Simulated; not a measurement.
Ionisation ladder of dubnium, from Db I to Db XI. Each ion is in the ground configuration listed by NIST, and IE = E(next ion) - E(this ion). Method: Dirac Kohn-Sham, PBE, spin-unpolarised, spherical densities, finite nucleus; open shells are shared between the two j in proportion to 2j + 1; Fermi nuclear charge, rms radius 5.96 fm (estimated from 0.836 A^(1/3) + 0.57 fm); computed with a radial shooting solver on a logarithmic mesh with Libxc functionals.

| species | configuration | IE, Delta-SCF (eV) | -e(HOMO) (eV) | HOMO | <r> HOMO (bohr) |
|---|---|---|---|---|---|
| Db I | [Rn] 5f14 6d3 7s2 | 6.681 | 2.543 | 6d5/2 | 2.69 |
| Db II | [Rn] 5f14 6d2 7s2 | ? | 10.131 | 6d5/2 | 2.36 |
| Db III | [Rn] 5f14 6d2 7s1 | 24.474 | 18.049 | 6d5/2 | 2.22 |
| Db IV | [Rn] 5f14 6d2 | 32.581 | 26.634 | 6d5/2 | 2.11 |
| Db V | [Rn] 5f14 6d1 | ? | 37.256 | 6d5/2 | 2.00 |
| Db VI | [Rn] 5f14 | 86.272 | 74.672 | 5f7/2 | 0.901 |
| Db VII | [Rn] 5f13 | ? | 95.097 | 5f7/2 | 0.879 |
| Db VIII | [Rn] 5f12 | ? | 116.55 | 5f7/2 | 0.859 |
| Db IX | [Rn] 5f11 | 152.19 | 136.07 | 6p3/2 | 1.32 |
| Db X | [Rn] 5f10 | 175.96 | 154.89 | 6p3/2 | 1.29 |
| Db XI | [Rn] 5f9 | 200.52 | 174.31 | 6p3/2 | 1.26 |

Estimate the withheld Delta-SCF values.

Answer. Db II: 16.952 eV (NIST 14); Db V: 43.693 eV (NIST 43); Db VII: 107.28 eV (NIST 99); Db VIII: 129.28 eV (NIST 126).

Beside tabulated values, note that spin-unpolarised runs miss the spin-polarisation part of the exchange energy of open shells.

Time and hardware: 12 timed runs behind this took 0.14 to 2.7 s of wall time each (median 0.15 s), on one thread (processor not recorded).
